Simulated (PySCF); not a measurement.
All values below come from TPSSh-D3(BJ)/def2-TZVP // PBE-D3(BJ)/def2-SVP run with PySCF 2.14.0. Gas-phase values, no solvent. 

Reference species: [Ta(F)4(CH3)] (neutral, multiplicity 1).

```yaml
HOMO: -8.95 eV
HOMO–LUMO gap: 5.97 eV
```

Changed species: [Ta(F)5] (0 of 5 F replaced by CH3; the reference has 1 of 5 F replaced by CH3).

Predict the effect on the HOMO and HOMO–LUMO gap.

the HOMO decreases by 2.17 eV, to -11.12 eV; the HOMO–LUMO gap goes up by 1.97 eV, to 7.94 eV.
